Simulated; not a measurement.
**Molecular dynamics of F₃H₂NSi**

input.yaml

```yaml
crystal:
  periodic: [false, false, false]
  atoms:
    - { symbol: Si, position_ang: [0.002177, -0.007245, 0.08083] }
    - { symbol: "N", position_ang: [0.052196, -0.104643, 1.772448] }
    - { symbol: H, position_ang: [-0.776155, -0.342493, 2.319156] }
    - { symbol: H, position_ang: [0.744863, 0.414146, 2.313577] }
    - { symbol: F, position_ang: [1.509846, -0.015209, -0.499521] }
    - { symbol: F, position_ang: [-0.69887, 1.313733, -0.545506] }
    - { symbol: F, position_ang: [-0.832457, -1.258289, -0.509483] }
basis:
  gaussian: { orbitals: def2-SVP }
hamiltonian:
  xc: pbe
md:
  timestep: 0.5
  n_steps: 250
  ensemble: nve
  temperature: 1000.0
  initial_velocities: maxwell_boltzmann
  seed: 193217
```

Launched with:

```bash
$ dft run input.yaml --threads 2 --pin off --max-ram 3072MiB --backend cpu --events-out ev --progress --plain --runs-dir out
```

It starts from a relaxed structure.

Output, in part (one step line in 5, the closing report, with atoms numbered from 0):

```
md step     0: t =     0.00 fs  T =  1000.0 K  F+E_penalty+E_count = -17533.05116376 eV  E_kin = 0.646300 eV  conserved = -17532.40486377 eV  (26 SCF iters)
md step     5: t =     2.50 fs  T =   757.2 K  F+E_penalty+E_count = -17532.89156284 eV  E_kin = 0.489358 eV  conserved = -17532.40220508 eV  (27 SCF iters)
md step    10: t =     5.00 fs  T =   665.5 K  F+E_penalty+E_count = -17532.83437775 eV  E_kin = 0.430141 eV  conserved = -17532.40423714 eV  (27 SCF iters)
md step    15: t =     7.50 fs  T =   394.1 K  F+E_penalty+E_count = -17532.65645652 eV  E_kin = 0.254717 eV  conserved = -17532.40173969 eV  (27 SCF iters)
md step    20: t =    10.00 fs  T =   443.5 K  F+E_penalty+E_count = -17532.69001331 eV  E_kin = 0.286658 eV  conserved = -17532.40335506 eV  (27 SCF iters)
md step    25: t =    12.50 fs  T =   446.2 K  F+E_penalty+E_count = -17532.69106794 eV  E_kin = 0.288364 eV  conserved = -17532.40270404 eV  (28 SCF iters)
md step    30: t =    15.00 fs  T =   566.1 K  F+E_penalty+E_count = -17532.76963533 eV  E_kin = 0.365888 eV  conserved = -17532.40374743 eV  (28 SCF iters)
md step    35: t =    17.50 fs  T =   598.3 K  F+E_penalty+E_count = -17532.79024008 eV  E_kin = 0.386681 eV  conserved = -17532.40355902 eV  (27 SCF iters)
md step    40: t =    20.00 fs  T =   545.6 K  F+E_penalty+E_count = -17532.75528669 eV  E_kin = 0.352639 eV  conserved = -17532.40264817 eV  (27 SCF iters)
md step    45: t =    22.50 fs  T =   503.1 K  F+E_penalty+E_count = -17532.72859401 eV  E_kin = 0.325173 eV  conserved = -17532.40342132 eV  (27 SCF iters)
md step    50: t =    25.00 fs  T =   323.0 K  F+E_penalty+E_count = -17532.61138247 eV  E_kin = 0.208761 eV  conserved = -17532.40262183 eV  (27 SCF iters)
md step    55: t =    27.50 fs  T =   305.3 K  F+E_penalty+E_count = -17532.60143612 eV  E_kin = 0.197288 eV  conserved = -17532.40414792 eV  (27 SCF iters)
md step    60: t =    30.00 fs  T =   246.2 K  F+E_penalty+E_count = -17532.56119195 eV  E_kin = 0.159122 eV  conserved = -17532.40206950 eV  (28 SCF iters)
md step    65: t =    32.50 fs  T =   496.9 K  F+E_penalty+E_count = -17532.72492722 eV  E_kin = 0.321131 eV  conserved = -17532.40379651 eV  (27 SCF iters)
md step    70: t =    35.00 fs  T =   546.6 K  F+E_penalty+E_count = -17532.75574823 eV  E_kin = 0.353256 eV  conserved = -17532.40249206 eV  (27 SCF iters)
md step    75: t =    37.50 fs  T =   559.0 K  F+E_penalty+E_count = -17532.76513182 eV  E_kin = 0.361270 eV  conserved = -17532.40386141 eV  (28 SCF iters)
md step    80: t =    40.00 fs  T =   389.6 K  F+E_penalty+E_count = -17532.65446408 eV  E_kin = 0.251788 eV  conserved = -17532.40267634 eV  (28 SCF iters)
md step    85: t =    42.50 fs  T =   434.8 K  F+E_penalty+E_count = -17532.68443675 eV  E_kin = 0.280995 eV  conserved = -17532.40344129 eV  (28 SCF iters)
md step    90: t =    45.00 fs  T =   560.7 K  F+E_penalty+E_count = -17532.76564153 eV  E_kin = 0.362360 eV  conserved = -17532.40328153 eV  (28 SCF iters)
md step    95: t =    47.50 fs  T =   640.0 K  F+E_penalty+E_count = -17532.81633797 eV  E_kin = 0.413626 eV  conserved = -17532.40271151 eV  (27 SCF iters)
md step   100: t =    50.00 fs  T =   694.5 K  F+E_penalty+E_count = -17532.85250530 eV  E_kin = 0.448878 eV  conserved = -17532.40362687 eV  (28 SCF iters)
md step   105: t =    52.50 fs  T =   595.5 K  F+E_penalty+E_count = -17532.78735343 eV  E_kin = 0.384885 eV  conserved = -17532.40246823 eV  (28 SCF iters)
md step   110: t =    55.00 fs  T =   634.0 K  F+E_penalty+E_count = -17532.81419064 eV  E_kin = 0.409773 eV  conserved = -17532.40441808 eV  (27 SCF iters)
md step   115: t =    57.50 fs  T =   441.6 K  F+E_penalty+E_count = -17532.68770447 eV  E_kin = 0.285411 eV  conserved = -17532.40229384 eV  (27 SCF iters)
md step   120: t =    60.00 fs  T =   432.8 K  F+E_penalty+E_count = -17532.68315215 eV  E_kin = 0.279738 eV  conserved = -17532.40341408 eV  (27 SCF iters)
md step   125: t =    62.50 fs  T =   388.3 K  F+E_penalty+E_count = -17532.65297157 eV  E_kin = 0.250978 eV  conserved = -17532.40199343 eV  (28 SCF iters)
md step   130: t =    65.00 fs  T =   593.5 K  F+E_penalty+E_count = -17532.78751422 eV  E_kin = 0.383587 eV  conserved = -17532.40392699 eV  (27 SCF iters)
md step   135: t =    67.50 fs  T =   639.3 K  F+E_penalty+E_count = -17532.81636265 eV  E_kin = 0.413165 eV  conserved = -17532.40319803 eV  (28 SCF iters)
md step   140: t =    70.00 fs  T =   653.7 K  F+E_penalty+E_count = -17532.82605584 eV  E_kin = 0.422481 eV  conserved = -17532.40357487 eV  (28 SCF iters)
md step   145: t =    72.50 fs  T =   533.6 K  F+E_penalty+E_count = -17532.74804950 eV  E_kin = 0.344872 eV  conserved = -17532.40317718 eV  (28 SCF iters)
md step   150: t =    75.00 fs  T =   358.6 K  F+E_penalty+E_count = -17532.63402285 eV  E_kin = 0.231738 eV  conserved = -17532.40228479 eV  (28 SCF iters)
md step   155: t =    77.50 fs  T =   359.5 K  F+E_penalty+E_count = -17532.63605769 eV  E_kin = 0.232377 eV  conserved = -17532.40368112 eV  (28 SCF iters)
md step   160: t =    80.00 fs  T =   331.5 K  F+E_penalty+E_count = -17532.61657783 eV  E_kin = 0.214248 eV  conserved = -17532.40233028 eV  (28 SCF iters)
md step   165: t =    82.50 fs  T =   550.7 K  F+E_penalty+E_count = -17532.76038702 eV  E_kin = 0.355931 eV  conserved = -17532.40445561 eV  (27 SCF iters)
md step   170: t =    85.00 fs  T =   520.0 K  F+E_penalty+E_count = -17532.73833899 eV  E_kin = 0.336070 eV  conserved = -17532.40226912 eV  (28 SCF iters)
md step   175: t =    87.50 fs  T =   605.3 K  F+E_penalty+E_count = -17532.79498538 eV  E_kin = 0.391177 eV  conserved = -17532.40380790 eV  (26 SCF iters)
md step   180: t =    90.00 fs  T =   448.2 K  F+E_penalty+E_count = -17532.69183918 eV  E_kin = 0.289681 eV  conserved = -17532.40215807 eV  (28 SCF iters)
md step   185: t =    92.50 fs  T =   469.5 K  F+E_penalty+E_count = -17532.70759842 eV  E_kin = 0.303459 eV  conserved = -17532.40413924 eV  (27 SCF iters)
md step   190: t =    95.00 fs  T =   363.1 K  F+E_penalty+E_count = -17532.63739129 eV  E_kin = 0.234642 eV  conserved = -17532.40274958 eV  (28 SCF iters)
md step   195: t =    97.50 fs  T =   421.8 K  F+E_penalty+E_count = -17532.67579360 eV  E_kin = 0.272603 eV  conserved = -17532.40319072 eV  (28 SCF iters)
md step   200: t =   100.00 fs  T =   469.0 K  F+E_penalty+E_count = -17532.70590110 eV  E_kin = 0.303144 eV  conserved = -17532.40275671 eV  (28 SCF iters)
md step   205: t =   102.50 fs  T =   550.2 K  F+E_penalty+E_count = -17532.75868871 eV  E_kin = 0.355574 eV  conserved = -17532.40311477 eV  (27 SCF iters)
md step   210: t =   105.00 fs  T =   582.0 K  F+E_penalty+E_count = -17532.77993650 eV  E_kin = 0.376154 eV  conserved = -17532.40378291 eV  (28 SCF iters)
md step   215: t =   107.50 fs  T =   485.0 K  F+E_penalty+E_count = -17532.71599251 eV  E_kin = 0.313487 eV  conserved = -17532.40250557 eV  (28 SCF iters)
md step   220: t =   110.00 fs  T =   542.4 K  F+E_penalty+E_count = -17532.75431619 eV  E_kin = 0.350579 eV  conserved = -17532.40373752 eV  (27 SCF iters)
md step   225: t =   112.50 fs  T =   420.7 K  F+E_penalty+E_count = -17532.67369350 eV  E_kin = 0.271868 eV  conserved = -17532.40182565 eV  (28 SCF iters)
md step   230: t =   115.00 fs  T =   552.6 K  F+E_penalty+E_count = -17532.76131144 eV  E_kin = 0.357121 eV  conserved = -17532.40419078 eV  (27 SCF iters)
md step   235: t =   117.50 fs  T =   486.5 K  F+E_penalty+E_count = -17532.71641049 eV  E_kin = 0.314400 eV  conserved = -17532.40201042 eV  (27 SCF iters)
md step   240: t =   120.00 fs  T =   691.0 K  F+E_penalty+E_count = -17532.85126901 eV  E_kin = 0.446575 eV  conserved = -17532.40469400 eV  (27 SCF iters)
md step   245: t =   122.50 fs  T =   565.2 K  F+E_penalty+E_count = -17532.76747611 eV  E_kin = 0.365313 eV  conserved = -17532.40216325 eV  (27 SCF iters)
md step   250: t =   125.00 fs  T =   583.4 K  F+E_penalty+E_count = -17532.78075271 eV  E_kin = 0.377060 eV  conserved = -17532.40369279 eV  (26 SCF iters)
Total energy: -17532.78078056 eV, -644.3178095400 hartree
Atom 0 at     0.039981    -0.013182     0.064708 Å, force     1.382816     0.877370     1.907011 eV/Å
Atom 1 at     0.017531     0.029574     1.764110 Å, force     0.342511    -0.672892     1.052665 eV/Å
Atom 2 at    -0.878906     0.347604     2.166833 Å, force     0.375987    -0.100773    -0.060930 eV/Å
Atom 3 at     0.424905    -0.746991     2.350644 Å, force    -0.445420     0.980192    -0.775409 eV/Å
Atom 4 at     1.518724    -0.071263    -0.548448 Å, force     0.366720    -0.037312    -0.096692 eV/Å
Atom 5 at    -0.757338     1.230723    -0.467869 Å, force    -0.605951     1.856470    -0.582315 eV/Å
Atom 6 at    -0.790767    -1.184411    -0.502098 Å, force    -1.416663    -2.903054    -1.444330 eV/Å
Dipole moment:    -0.082183    -0.160756     0.506921 e Å
```

All steps were run. The conserved energy stayed within 0.5 meV per atom of its start (net change 0.17 meV per atom), so the integration is sound. Over the second half the temperature averaged 0.51 of the 1000 K drawn at the start: a run that starts near a minimum puts about half its kinetic energy into the potential. A run of 0.12 ps of so small a system gives no equilibrium averages.

The same pairs are bonded in the first frame and the last. Pairs count as bonded within 1.25 times the sum of covalent radii (0.12 Å more for H–H).

Last frame:

```xyz
7
Properties=species:S:1:pos:R:3
Si 0.040 -0.013 0.065
N 0.018 0.030 1.764
H -0.879 0.348 2.167
H 0.425 -0.747 2.351
F 1.519 -0.071 -0.548
F -0.757 1.231 -0.468
F -0.791 -1.184 -0.502
```

Run time: 2.3 min on 2 threads of Intel(R) Xeon(R) 6975P-C (Granite Rapids), with other jobs on the host, peak memory 0.13 GiB.
